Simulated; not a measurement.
Species: Cm+. Configuration: [Rn] 5f7 7s2.

Method: Dirac Kohn-Sham, Slater X-alpha with alpha = 0.667, spin-unpolarised, spherical densities, point nucleus; open shells fill j = l - 1/2 first; computed with a radial shooting solver on a logarithmic mesh with Libxc functionals.

Energy parts (hartree):
part                   energy
total             -31340.8620
kinetic            39467.3132
electron-nucleus  -81894.5696
Hartree            11579.0522
exchange            -492.6578

Orbitals (lengths in bohr, moments of r in powers of bohr):
orbital,occ.,eigenvalue (hartree),<r^4>,<r^2>,small-component weight
1s1/2,2,-4724.252,1.552e-07,0.0002312,1.41e-01
2s1/2,2,-897.0860,0.00002061,0.003383,3.35e-02
2p1/2,2,-866.0827,0.00001165,0.002310,3.37e-02
2p3/2,4,-691.9047,0.00002370,0.003470,2.79e-02
3s1/2,2,-229.7403,0.0007327,0.02194,1.16e-02
3p1/2,2,-215.6771,0.0006169,0.01962,1.15e-02
3p3/2,4,-175.0955,0.001034,0.02570,9.84e-03
3d3/2,4,-153.2500,0.0006466,0.01917,9.74e-03
3d5/2,6,-145.2255,0.0007475,0.02077,9.33e-03
4s1/2,2,-60.19020,0.01457,0.1008,4.27e-03
4p1/2,2,-53.78787,0.01468,0.1001,4.17e-03
4p3/2,4,-42.97127,0.02336,0.1267,3.51e-03
4d3/2,4,-32.91052,0.02386,0.1246,3.30e-03
4d5/2,6,-30.95315,0.02704,0.1329,3.15e-03
4f5/2,6,-17.69234,0.02673,0.1233,2.81e-03
4f7/2,8,-17.16382,0.02838,0.1273,2.74e-03
5s1/2,2,-13.89199,0.2479,0.4208,1.44e-03
5p1/2,2,-11.32370,0.2919,0.4528,1.34e-03
5p3/2,4,-8.61411,0.4706,0.5744,1.10e-03
5d3/2,4,-4.87619,0.7576,0.7095,8.95e-04
5d5/2,6,-4.47286,0.8727,0.7606,8.42e-04
5f5/2,6,-0.49769,7.286,1.818,4.18e-04
5f7/2,1,-0.44675,8.608,1.950,3.97e-04
6s1/2,2,-2.28324,5.912,2.028,3.53e-04
6p1/2,2,-1.52414,9.553,2.532,2.83e-04
6p3/2,4,-1.08430,18.14,3.464,2.07e-04
7s1/2,2,-0.35822,283.3,13.82,5.01e-05

The highest occupied level is 7s1/2 at -9.748 eV. For comparison, the ionisation energy in NIST's Atomic Spectra Database is 12.4 eV (semi-empirical). In exact Kohn-Sham theory the highest level is minus the ionisation energy, but local and semilocal functionals leave it too shallow, through self-interaction and a potential that decays too fast; potentials with the right tail come closer. The density falls to 0.001 e/bohr^3 at r = 4.83 bohr. Summed over all electrons, <r^2> = 79.29 bohr^2, which gives a Langevin (diamagnetic) susceptibility term of -62.8 x 10^-6 cm^3/mol.

Beside tabulated values, note that spin-unpolarised runs miss the spin-polarisation part of the exchange energy of open shells.

The run behind this needed 0.29 s of wall time on one thread (processor not recorded).
